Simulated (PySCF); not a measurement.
## Substituent effects on chemical shifts

Parent skeleton `[CH3:1][C:2](=[O:3])[N:4]([CH3:5])[SiH3:6]`; one hydrogen on atom 6 is replaced by X. Hydrogens on one atom are averaged.

Calculated, not measured (PySCF 2.14.0 with density-fitted response routines): structure optimised with GFN2-xTB, GIAO PBE0/pcSseg-1 shieldings. Gas phase, no relativistic terms, single conformer, averaged over atoms made equivalent by symmetry, fast rotation or ring inversion.

Chemical shifts δ = σref − σ; 13C (σref 186.93) and 29Si (σref 349.16) and 1H (σref 31.72) against TMS; 17O (σref 336.08) vs H2O; 15N (σref 267.73) vs NH3, all at this level.

Parent (X = H): C1 20.5, C2 182.4, O3 450.2, N4 123.4, C5 32.8, Si6 -63.0, H(C1) 2.12, H(C5) 2.96, H(Si6) 4.49 ppm. Effects are Δδ = δ(X) − δ(H), positive for deshielding.

**Question.** Give Δδ (ppm) for X = NH2, CH2SiH3, N=CH2, cPr, CH2CN, OSiH3, CH2OCH3, OC2H5, NHSiH3.

**Answer.** 
| X | SMILES | C1 | C2 | O3 | N4 | C5 | Si6 | H(C1) | H(C5) | H(Si6) |
| --- | --- | --- | --- | --- | --- | --- | --- | --- | --- | --- |
| NH2 | CC(=O)N(C)[SiH2]N | +3.5 | -3.7 | +11.0 | -1.3 | +0.5 | +27.6 | -0.08 | +0.08 | +0.91 |
| CH2SiH3 | CC(=O)N(C)[SiH2]C[SiH3] | +0.7 | -0.5 | +0.1 | +6.9 | +0.3 | +30.8 | -0.02 | +0.00 | +0.12 |
| N=CH2 | C=N[SiH2]N(C)C(C)=O | +0.9 | -0.7 | -3.2 | +7.7 | +0.6 | +20.6 | -0.07 | +0.11 | +0.66 |
| cPr | CC(=O)N(C)[SiH2]C1CC1 | +0.2 | +0.1 | -3.8 | +9.4 | +0.1 | +37.0 | +0.01 | +0.00 | -0.21 |
| CH2CN | CC(=O)N(C)[SiH2]CC#N | -0.6 | +3.6 | -15.1 | +11.7 | -0.5 | +15.8 | +0.16 | +0.09 | +0.20 |
| OSiH3 | CC(=O)N(C)[SiH2]O[SiH3] | +0.4 | -1.2 | -39.0 | +10.1 | -0.9 | +5.5 | -0.06 | -0.03 | +0.59 |
| CH2OCH3 | COC[SiH2]N(C)C(C)=O | +0.3 | +0.2 | -7.3 | -0.7 | -1.4 | +12.1 | -0.03 | -0.32 | +0.60 |
| OC2H5 | CCO[SiH2]N(C)C(C)=O | +1.6 | +0.1 | -27.2 | +4.5 | -2.6 | +11.8 | -0.07 | -0.10 | +0.57 |
| NHSiH3 | CC(=O)N(C)[SiH2]N[SiH3] | +1.2 | +0.6 | -8.6 | +11.6 | +0.5 | +28.6 | +0.00 | +0.03 | +0.40 |

**Question.** Which position responds most, and to which substituents?

**Answer.** O3: from -39.0 ppm with OSiH3 to +11.0 ppm with NH2.

Unscaled 17O shifts of doubly bonded oxygen tend to come out too high, by tens of ppm or more. Experimental scales use liquid or dissolved standards, which lie at an offset from isolated H2O (liquid H2O: subtract about 36 ppm) and NH3 (liquid NH3: subtract about 20 ppm).

Run times: 10 timed runs behind this (PBE0/pcSseg-1 NMR shielding; inputs of 15 to 22 atoms) took 31 s to 2.4 min of wall time each (median 1.8 min), on one thread of various AMD EPYC, Arm Neoverse and Intel Xeon processors. The hosts were shared with other jobs, which can slow a run.
